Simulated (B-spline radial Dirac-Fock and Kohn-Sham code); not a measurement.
# Run log: U⁷⁺

ΔSCF core binding energies without Breit or QED terms, calculated with an atomic code on a B-spline grid. Keys: rel is the Hamiltonian (dirac, or spin-free x2c and nr, where L3 and M5 stand for the whole 2p and 3d shells), method is hf or an exchange,correlation pair (spin-unpolarised, also for the hole states), nuc the nuclear model, radius_factor scales its radius, rmax is the box in bohr, h the logarithmic mesh step, order the B-spline order, points the quadrature points per cell, c_factor scales the speed of light, and damp, ndamp, maxit and tol steer the iteration. The run stops when the commutator error falls below 10·tol·max(1, Z/10), or the numerical noise floor, and the energy has settled to about 1e-8 Ha; the virial ratio is −V/T.

Input (task.json):

```json
{"items": [{"Z": 92, "q": 7, "cfg": [[1, 0, 2], [2, 0, 2], [2, 1, 6], [3, 0, 2], [3, 1, 6], [3, 2, 10], [4, 0, 2], [4, 1, 6], [4, 2, 10], [4, 3, 14], [5, 0, 2], [5, 1, 6], [5, 2, 10], [6, 0, 2], [6, 1, 5]], "A": 238, "rrms": 5.8571, "do": "settings", "holes": ["K", "L3", "M5"],
  "settings": [{"rel": "dirac", "method": "hf", "nuc": "fermi", "radius_factor": 1.0, "rmax": 45.0, "h": 0.18, "order": 9, "points": 10, "c_factor": 1.0, "maxit": 60, "damp": 0.8, "ndamp": 3, "tol": 1e-08}]}]}
```

Command: `python xray2_run.py task.json out`

Ground-state iterations:

```
iter   energy (Ha)        error
   1   -28029.45145468  2.20e+00
   2   -28041.36100621  2.66e-01
   3   -28041.96659970  1.94e-01
   4   -28042.27858761  1.41e-01
   5   -28042.55650441  4.99e-02
   6   -28042.62362815  8.43e-03
   7   -28042.62430090  6.81e-04
   8   -28042.62430917  5.39e-05
   9   -28042.62430922  2.45e-06
  10   -28042.62430922  2.17e-07
```

The ground state converged in 10 iterations, with total energy -28042.62431 Ha, virial ratio 1.81821 and highest orbital energy -102.38 eV. ΔSCF binding energies: K (1s) 116430.8 eV, L3 (2p3/2) 17328.8 eV, M5 (3d5/2) 3664.2 eV.
